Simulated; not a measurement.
Kinetic energies: the exact non-interacting value of the Kohn-Sham orbitals and orbital-free approximations, as 100 (|E| - |E exact|)/|E exact|, negative where the magnitude is too small. Species: Au [Xe] 4f14 5d10 6s1; Sn4+ [Kr] 4d10; K+ [Ar]; Se4+ [Ar] 3d10 4s2. Method: non-relativistic Kohn-Sham, LDA (Slater exchange, Perdew-Wang correlation), spin-polarised, spherical densities, point nucleus; computed with a radial shooting solver on a logarithmic mesh with Libxc functionals. Every spin shell is full or empty, so the densities are truly spherical. Functionals are evaluated on that one density, not self-consistently.

functional            Au     Sn4+       K+     Se4+
exact (hartree)  17854.7  6013.24  597.020  2392.18
Thomas-Fermi       -4.65    -5.29    -7.00    -6.04
von Weizsacker    -64.47   -58.46   -42.59   -52.66
TF + vW/5          +2.46    +3.02    +4.48    +3.43
LC94               +0.01    +0.07    +0.11    -0.02
APBEK              +0.03    +0.12    +0.23    +0.06
Pearson            -0.85    -0.92    -1.42    -1.15
LKT               +15.96   +19.19   +28.42   +22.30
PG1               +12.44   +15.08   +22.86   +17.64
Ernzerhof          -0.49    -0.40    -0.07    -0.42

Time and hardware: 4 timed runs behind this needed 0.18 to 0.42 s of wall time each, on one thread (processor not recorded).
